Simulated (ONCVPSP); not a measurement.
Np ONCV: all-electron and pseudo phase curves

* Element: Np (Z = 93)
* Generator: ONCVPSP 4.0.1
* Type: optimised norm-conserving Vanderbilt (ONCV)
* Functional: PBEsol
* Relativity: scalar-relativistic
* Frozen core: [Xe] 4f14 5d10
* Valence charge: 15
* Reference configuration: 5f5 6s2 6p6 7s2
* Partial waves: 6s+7s: rc 2.80 bohr, ncon 3, nbas 7, qcut 5.4 1/bohr, 2 projectors; 6p: rc 2.60 bohr, ncon 5, nbas 8, qcut 5 1/bohr, 3 projectors, debl 2.6 Ha; d scattering state at 0.09 Ha: rc 2.20 bohr, ncon 4, nbas 7, qcut 4.3 1/bohr, 2 projectors, debl 2.3 Ha; 5f: rc 1.10 bohr, ncon 4, nbas 7, qcut 11.1 1/bohr, 2 projectors, debl 2.7 Ha
* Local potential: polynomial inside 0.75 bohr (lpopt 5, dvloc0 0 Ha)
* Core correction: Teter function fitted to the true core (icmod 2), fcfact 0.35

In the d channel the program set the typed energies aside and used 0.050, 2.350 Ha.

The phase is arctan(r·R′/R) of the radial function R(r), unwrapped; energies in Ha, scanned from -3 to 5 Ha. A pole is an energy at which the radial function vanishes at the test radius. The pseudo phase is shifted by a multiple of π to meet the all-electron one at the reference energy, and phase errors are pseudo minus all-electron; the curves can meet again beyond the range given. Levels narrower than the energy grid can be missing from the lists of poles. Where the grid stepped over a known ghost or core level, its pole and its step of π were put in at the level’s energy.

Task: For each channel, where are the poles, and over which energies does the pseudopotential scatter like the atom?

Result:

| channel | radius (bohr) | reference energy (Ha) | poles, all-electron | poles, pseudo | unbroken range about the reference energy with phases within 0.05 rad | phase error 1 Ha above the reference energy (rad) |
| --- | --- | --- | --- | --- | --- | --- |
| s | 2.84 | -0.14 | -1.69, 1.62 | -1.69, -1.28, 1.62 | -1.3 to 3.2 | +0.001 |
| p | 2.65 | -0.80 | -0.53, 3.37 | -0.53, 3.37 | the whole range | -0.000 |
| d | 2.24 | 0.05 | 1.73 | 1.73 | below 3.8 | -0.000 |
| f | 1.12 | -0.05 | 4.63 | 4.62 | the whole range | +0.000 |

Note: ghosts flagged at negative energy: s at -725.9 eV, s at -34.9 eV, p at -337.4 eV, d at -154.8 eV; GHOST(+) flagged for p at 277.2 eV. A true bound ghost makes a file unfit for plane-wave use.

Phases in the f channel:

```tsv
E (Ha)	all-electron	pseudo
-2.98	0.785	0.784
-2.76	0.719	0.718
-2.54	0.642	0.641
-2.32	0.551	0.550
-2.10	0.444	0.443
-1.88	0.319	0.318
-1.66	0.176	0.176
-1.44	0.019	0.018
-1.22	-0.148	-0.148
-1.00	-0.315	-0.315
-0.78	-0.474	-0.474
-0.56	-0.619	-0.619
-0.34	-0.746	-0.746
-0.12	-0.856	-0.856
0.10	-0.949	-0.949
0.32	-1.028	-1.028
0.54	-1.096	-1.096
0.76	-1.154	-1.154
0.98	-1.204	-1.204
1.20	-1.247	-1.247
1.42	-1.285	-1.285
1.64	-1.319	-1.319
1.86	-1.349	-1.349
2.08	-1.376	-1.376
2.30	-1.400	-1.400
2.52	-1.422	-1.422
2.74	-1.443	-1.442
2.96	-1.461	-1.461
3.18	-1.479	-1.479
3.40	-1.495	-1.495
3.62	-1.510	-1.510
3.84	-1.524	-1.524
4.06	-1.538	-1.538
4.28	-1.551	-1.551
4.50	-1.564	-1.564
4.72	-1.576	-1.576
4.94	-1.588	-1.588
```

The phases are scanned on a grid, which can step over a narrow ghost, so a range of agreement may be shorter than given.

Run time: the ONCVPSP run behind this needed 6.9 s of wall time on one thread (processor not recorded).
